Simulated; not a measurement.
Reaction (formal exchange of groups at the Si–C bond): `CC(C)[Si]Cl` + `CCC(C)S` → `CC[Si]Cl` + `CC(C)C(C)S`

Computed with an electronic-structure code on PBE0-D4/def2-TZVP structures; ΔE is electronic, products minus reactants. CCSD(T)/CBS adds triple-zeta CCSD(T) − MP2 to the extrapolated MP2 energy (def2 sets, frozen cores). DFT in def2-TZVPP. Each species was taken in one conformer, which may not be the lowest.

`CC(C)[Si]Cl`:

```xyz
12

C    -0.076   -0.362   -1.293
C    -0.593    0.093    0.063
C     0.408    1.004    0.784
Si   -1.059   -1.242    1.337
Cl    0.645   -2.456    1.229
H     0.845   -0.939   -1.186
H     0.142    0.498   -1.935
H    -0.801   -0.989   -1.820
H    -1.525    0.659   -0.077
H     0.563    1.929    0.220
H     0.074    1.297    1.787
H     1.377    0.508    0.890
```

`CCC(C)S`:

Z-matrix (Å, degrees):
```
C
C 1 1.517
H 1 1.094 2 111.3
H 1 1.092 2 110.9 3 119.8
H 1 1.092 2 111.4 3 -120.7
C 2 1.522 1 114.9 3 54.7
H 2 1.097 1 109.3 3 -65.7
H 2 1.095 1 110.0 3 177.7
S 6 1.826 2 113.3 1 63.6
C 6 1.519 2 111.5 1 -176.3
H 6 1.094 2 109.4 1 -55.5
H 9 1.341 6 97.7 2 -66.9
H 10 1.091 6 111.5 2 177.3
H 10 1.094 6 110.8 2 -62.2
H 10 1.093 6 110.0 2 57.0
```

`CC[Si]Cl`:

```xyz
9

C    -0.853   -0.415   -0.050
C     0.490    0.054   -0.582
Si    1.762    0.968    0.480
Cl    0.776    1.062    2.322
H    -1.438   -0.920   -0.824
H    -1.445    0.423    0.323
H    -0.728   -1.110    0.782
H     1.071   -0.786   -0.999
H     0.366    0.722   -1.452
```

`CC(C)C(C)S`:

Cartesian coordinates in Å:
```
C 0.585 1.626 -0.167
C -0.276 0.507 0.407
C -1.748 0.877 0.282
C 0.037 -0.834 -0.267
C 1.498 -1.232 -0.174
S -1.021 -2.113 0.504
H 1.649 1.476 0.023
H 0.443 1.712 -1.249
H 0.304 2.583 0.279
H -0.035 0.397 1.472
H -2.035 0.966 -0.771
H -1.942 1.838 0.763
H -2.403 0.135 0.741
H -0.257 -0.760 -1.320
H 2.134 -0.520 -0.704
H 1.666 -2.214 -0.620
H 1.819 -1.278 0.870
H -0.418 -3.167 -0.067
```

```
       level  ΔE (kcal/mol)
      revPBE            0.4
MP2/def2-SVP           -0.4
```

Q: What does CCSD(T)/CBS give? (Estimate.)

A: Computed: -0.8 kcal/mol. The listed levels differ from it by 1.2, 0.4 kcal/mol.

Largest T1 diagnostic among the species: 0.012.

In def2-TZVPP, CCSD(T) changes the Hartree–Fock value by −0.8 kcal/mol (the triples alone add −0.1 kcal/mol) and MP2 changes it by −0.8 kcal/mol. Leaving LDA and LC-ωPBE aside and taking each functional with its dispersion term where it has one, the values, not all of them listed here, spread over 1.1 kcal/mol, from B97M-V to BLYP-D4. LDA lies −1.0 kcal/mol from PBE without D4.

CCSD(T)/CBS has its own doubt, a few kJ/mol and more with outer-core shells, so smaller differences from it don't rank the levels.

Wall times of runs on species here (9 to 18 atoms): BLYP-D4/def2-TZVPP single point (4 runs), 2.9 to 11 s each on 2 to 4 threads, plus one NVIDIA H100 GPU for one of the runs; PBE0-D4/def2-TZVPP single point (4 runs), 3.7 to 11 s each on 2 to 4 threads, plus one NVIDIA H100 GPU for one of the runs; PBE0-D4/def2-TZVP relaxation (4 runs), 25 s to 1.8 min each on 2 to 4 threads, plus one NVIDIA H100 GPU for one of the runs; PBE0-D4/def2-TZVP vibrational analysis (3 runs), 2.5 to 4.3 min each on 2 to 4 threads. They ran on various AMD EPYC, Arm Neoverse and Intel Xeon processors (where recorded). Some hosts and some GPUs were shared, and the program was a development build.
